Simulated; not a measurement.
Values are calculated unless marked as measured or tabulated.
Species: the uranium ion U4+. Configuration: [Rn] 5f2.

Level of theory: non-relativistic Kohn-Sham, BP86, spin-polarised, spherical densities, point nucleus; open shells are filled with parallel spins first (spin-orbit coupling, left out, can overturn this in heavy ions); relativity is left out, which matters for an element this heavy (a radial shooting solver on a logarithmic mesh with Libxc functionals).

Energy parts (eV):
part                       energy
total                  -698464.82
kinetic                 698322.34
electron-nucleus      -1653337.78
Hartree                 268421.32
exchange-correlation    -11870.70

Orbitals (lengths in bohr, moments of r in powers of bohr; r(90%) holds 90 % of the orbital's charge):
orbital  occ.  eigenvalue (eV)  r(90%)   <1/r>
1s down     1        -100501.1  0.0292   91.44
1s up       1        -100501.1  0.0292   91.44
2s up       1        -17458.17   0.105   21.68
2s down     1        -17458.16   0.105   21.68
2p up       3        -16891.71  0.0935   21.73
2p down     3        -16891.70  0.0935   21.73
3s up       1        -4426.436   0.249   8.535
3s down     1        -4426.148   0.249   8.535
3p up       3        -4149.400   0.241   8.500
3p down     3        -4149.137   0.241   8.500
3d up       5        -3631.563   0.217   8.450
3d down     5        -3631.372   0.217   8.451
4s up       1        -1143.960   0.520   3.863
4s down     1        -1143.854   0.520   3.863
4p up       3        -1016.209   0.525   3.786
4p down     3        -1016.095   0.525   3.786
4d up       5        -778.0534   0.533   3.635
4d down     5        -777.9141   0.533   3.635
4f up       7        -448.5015   0.538   3.397
4f down     7        -448.2771   0.538   3.397
5s up       1        -279.9978    1.06   1.791
5s down     1        -278.9378    1.06   1.794
5p up       3        -230.6456    1.12   1.702
5p down     3        -229.5153    1.12   1.705
5d up       5        -144.4608    1.27   1.504
5d down     5        -143.1966    1.27   1.507
6s up       1         -71.5022    2.29  0.7947
6s down     1         -70.5978    2.30  0.7893
6p up       3         -56.7633    2.53  0.7188
6p down     3         -56.0274    2.55  0.7129
5f up       2         -47.4530    1.88   1.067
5f down     0         -46.1745    1.90   1.063

The highest occupied level is 5f up at -47.453 eV. For comparison, the ionisation energy in NIST's Atomic Spectra Database is 46 eV (theoretical). In exact Kohn-Sham theory the highest level is minus the ionisation energy, but local and semilocal functionals leave it too shallow, through self-interaction and a potential that decays too fast; potentials with the right tail come closer. The spin density at the nucleus is -0.167 e/bohr^3 (1s 0.002, 2s -0.099, 3s -0.291, 4s 0.118, 5s -1.558, 6s 1.661). The density falls to 0.001 e/bohr^3 at r = 3.49 bohr.

Run time: the calculation behind this took 0.32 s of wall time on one thread (processor not recorded).
